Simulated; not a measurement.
Reactions of `BP[SiH](C)F`.

Gas-phase electronic energies from the program, PBE0-D4/def2-TZVP geometries. CBS: MP2 limit from def2 TZ/QZ plus the TZ coupled-cluster correction, frozen cores. This one scheme is used for every species, atoms too. Functionals use def2-TZVPP. B3LYP here is the variant with VWN-RPA as its local correlation; programs differ in this. No spin–orbit coupling; open shells (•) take unrestricted orbitals. Spin–orbit coupling would lower the free atoms: a little for B, C, F, Si. For Ge, Se outer-core shells are correlated without core-valence functions, so the limit isn't a true one: a few kJ/mol of doubt a bond, and 10 to 20 or more in all where bonds break to atoms. Scalar relativity is left out up to krypton. One conformer a species, not always the lowest.

| reaction | CCSD(T)/CBS(def2) (kcal/mol) |
| --- | --- |
| `BP[SiH](C)F` + `CCN[SiH2]Cl` → `BN(CC)[SiH2]Cl` + `C[SiH](F)P` | ? |
| `BP[SiH](C)F` + `FB(S)Cl` → `C[SiH](F)S` + `BPB(F)Cl` | 0.5 |
| `BP[SiH](C)F` + H₂ → `C[SiH](F)P` + BH₃ | 7.8 |
| `BP[SiH](C)F` → B• + C• + F• + 7 H• + P• + Si• | ? |
| `BP[SiH](C)F` + `[OH][GeH3]` → `B[O][GeH3]` + `C[SiH](F)P` | -23.9 |
| `BP[SiH](C)F` + `C[Si](O)(O)O` → `BO[Si](C)(O)O` + `C[SiH](F)P` | -21.4 |
| `BP[SiH](C)F` + NH₃ → `C[SiH](F)PN` + BH₃ | 21.3 |
| `BP[SiH](C)F` + `[CH3][AlH][OH]` → `B[O][AlH][CH3]` + `C[SiH](F)P` | -22.8 |
| `BP[SiH](C)F` + `FB(Cl)[SeH]` → `BPB(F)Cl` + `C[SiH](F)[SeH]` | ? |
| `BP[SiH](C)F` + `C=CS` → `BSC=C` + `C[SiH](F)P` | -15.1 |

Problem. Fill in the missing values. (Best estimate.)

Solution. The calculation gave: `BP[SiH](C)F` + `CCN[SiH2]Cl` → `BN(CC)[SiH2]Cl` + `C[SiH](F)P`: -22.0 kcal/mol; `BP[SiH](C)F` → B• + C• + F• + 7 H• + P• + Si•: +1000.7 kcal/mol; `BP[SiH](C)F` + `FB(Cl)[SeH]` → `BPB(F)Cl` + `C[SiH](F)[SeH]`: -1.6 kcal/mol.

Largest T1 diagnostic: 0.015, for `BPB(F)Cl`.

Wall times of runs on species here (2 to 15 atoms): PBE0-D4/def2-TZVPP single point (21 runs), 0.05 to 4.6 s each on 2 to 4 threads, plus one NVIDIA H100 GPU for 2 of the runs; PBE0-D4/def2-TZVP vibrational analysis (18 runs), 0.15 s to 3 min each on 2 to 4 threads. They ran on various AMD EPYC, Arm Neoverse and Intel Xeon processors (where recorded). Some hosts and some GPUs were shared, so the times are rough. The program was a development build.
